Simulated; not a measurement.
Consider the ligand exchange at the Si–F bond: `F[SiH2]C[SiH2]Cl` + NH₃ → `N[SiH2]C[SiH2]Cl` + H–F.

Computed with an electronic-structure code on PBE0-D4/def2-TZVP structures; ΔE is electronic, products minus reactants. CCSD(T)/CBS is the MP2 limit (def2-TZVPP, def2-QZVPP) plus CCSD(T) − MP2 in def2-TZVPP, frozen cores. This one scheme is used for every species. DFT in def2-TZVPP. Each species was taken in one conformer, which may not be the lowest.

**Question.** Is it downhill or uphill in electronic energy at CCSD(T)/CBS, and by how much? (Best estimate.)

**Answer.** The program gave: Uphill: ΔE = +20.5 kcal/mol.

**Question.** What do these levels give: PBE0-D4, HF/def2-TZVPP, MP2/def2-TZVPP, CCSD(T)/def2-TZVPP, MP2/def2-QZVPP, CCSD/CBS(def2)? (An estimate is asked.)

**Answer.** The program gave: PBE0-D4 19.7, HF/def2-TZVPP 24.6, MP2/def2-TZVPP 20.2, CCSD(T)/def2-TZVPP 20.8, MP2/def2-QZVPP 20.2, CCSD/CBS(def2) 21.0 kcal/mol.

Largest T1 diagnostic among the species: 0.010.

The D4 term adds −2.0 kcal/mol with B3LYP and −1.1 kcal/mol with PBE0; it sums over pairs of atoms, weighted by their polarisabilities, and B3LYP, whose exchange is more repulsive, gets the larger term. In def2-TZVPP, CCSD(T) changes the Hartree–Fock value by −3.9 kcal/mol (the triples alone add −0.5 kcal/mol) and MP2 changes it by −4.5 kcal/mol.

B3LYP here is the variant with VWN-RPA as its local correlation; programs differ in this.

Wall-clock times of runs on species here (2 to 13 atoms): PBE0-D4/def2-TZVPP single point (4 runs), 0.15 to 6 s each; PBE0-D4/def2-TZVP vibrational analysis (3 runs), 1.2 s to 2.2 min each; PBE0-D4/def2-TZVP relaxation (4 runs), 0.76 to 46 s each; CCSD(T)/def2-TZVPP single point (4 runs), 0.25 s to 5.6 min each. They ran on 2 to 4 threads of various AMD EPYC and Arm Neoverse processors (where recorded). Some hosts were shared, and the program was a development build.
